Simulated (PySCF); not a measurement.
Exercise with solution: entropy of an ideal gas

Al(H)2(Cl)(OH2) (AlClH4O), SMILES O.[Cl][AlH2] (of its parts, which are bonded in the computed structure), neutral, multiplicity 1.

Geometry: PBE-D3(BJ)/def2-TZVP.

PBE-D3(BJ)/def2-TZVP (PySCF) gives the harmonic wavenumbers 133, 187, 369, 383, 443, 469, 565, 611, 719, 759, 1574, 1858, 1899, 3565, 3707 cm⁻¹ and the rotational temperatures 0.5218, 0.1955, 0.1504 K. The molar mass is 82.46 g/mol, the symmetry number 1, the spin multiplicity 1.

Task: Work out the entropy at 298.15 K and 1 atm in the rigid-rotor, harmonic-oscillator model.

Result: 
Translation (Sackur–Tetrode at 1 atm): S = R[1.5 ln M + 2.5 ln T − 1.16487] = 163.8 J/(mol K).
Rotation: q = (√π/σ) T^1.5/√(θA θB θC) = 73700, S = R[ln q + 3/2] = 105.7 J/(mol K).
Vibration: with u = 1.4388 ν/T, each mode gives R[u/(e^u − 1) − ln(1 − e^−u)]:
```json
[
 {"ν (cm⁻¹)": "133", "modes": "1", "u": "0.64", "S (J/(mol K))": "12.14"},
 {"ν (cm⁻¹)": "187", "modes": "1", "u": "0.90", "S (J/(mol K))": "9.44"},
 {"ν (cm⁻¹)": "369", "modes": "1", "u": "1.78", "S (J/(mol K))": "4.54"},
 {"ν (cm⁻¹)": "383", "modes": "1", "u": "1.85", "S (J/(mol K))": "4.30"},
 {"ν (cm⁻¹)": "443", "modes": "1", "u": "2.14", "S (J/(mol K))": "3.42"},
 {"ν (cm⁻¹)": "469", "modes": "1", "u": "2.26", "S (J/(mol K))": "3.10"},
 {"ν (cm⁻¹)": "565", "modes": "1", "u": "2.73", "S (J/(mol K))": "2.15"},
 {"ν (cm⁻¹)": "611", "modes": "1", "u": "2.95", "S (J/(mol K))": "1.80"},
 {"ν (cm⁻¹)": "719", "modes": "1", "u": "3.47", "S (J/(mol K))": "1.19"},
 {"ν (cm⁻¹)": "759", "modes": "1", "u": "3.66", "S (J/(mol K))": "1.02"},
 {"ν (cm⁻¹)": "1574", "modes": "1", "u": "7.60", "S (J/(mol K))": "0.04"},
 {"ν (cm⁻¹)": "1858", "modes": "1", "u": "8.97", "S (J/(mol K))": "0.01"},
 {"ν (cm⁻¹)": "1899", "modes": "1", "u": "9.16", "S (J/(mol K))": "0.01"}
]
```
The stiffer modes add less than 0.005 each. Sum 43.2 J/(mol K).
Spin: R ln 1 = 0.0 J/(mol K).
Total 312.6 J/(mol K); the program's own thermochemistry gives 312.5. Translation makes up 52 % and vibration 14 %. Anharmonicity, hindered rotation and orbital degeneracy are left out.
